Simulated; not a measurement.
All-electron atom: the lithium ion Li2+ in 1s1.

Method: scalar-relativistic Kohn-Sham, r2SCAN, spin-polarised, spherical densities, finite nucleus; open shells are filled with parallel spins first; meta-GGA in the generalised Kohn-Sham scheme; Fermi nuclear charge, rms radius 2.444 fm; computed with a radial shooting solver on a logarithmic mesh with Libxc functionals.

Energy parts (eV):
total: -122.471
kinetic: 122.501
electron-nucleus: -244.962
Hartree: 25.461
exchange-correlation: -25.470

Orbitals (lengths in bohr, moments of r in powers of bohr; <r^-3> diverges for s and p1/2):
orbital  occ.  eigenvalue (eV)  <r^-3>
1s up       1        -105.6254       -

The highest occupied level is 1s up at -105.63 eV. Summed over all electrons, <r^2> = 0.3367 bohr^2, which gives a Langevin (diamagnetic) susceptibility term of -0.267 x 10^-6 cm^3/mol. For comparison, the ionisation energy in NIST's Atomic Spectra Database is 122.45 eV (theoretical). In exact Kohn-Sham theory the highest level is minus the ionisation energy, but local and semilocal functionals leave it too shallow, through self-interaction and a potential that decays too fast; potentials with the right tail come closer. The electron density at the nucleus is 8.699 e/bohr^3 (large components only).

Run on one thread of a shared host, so times are rough (Arm Neoverse N1): 0.05 s of CPU time, 0.05 s wall, 9 iterations on 2189 mesh points.
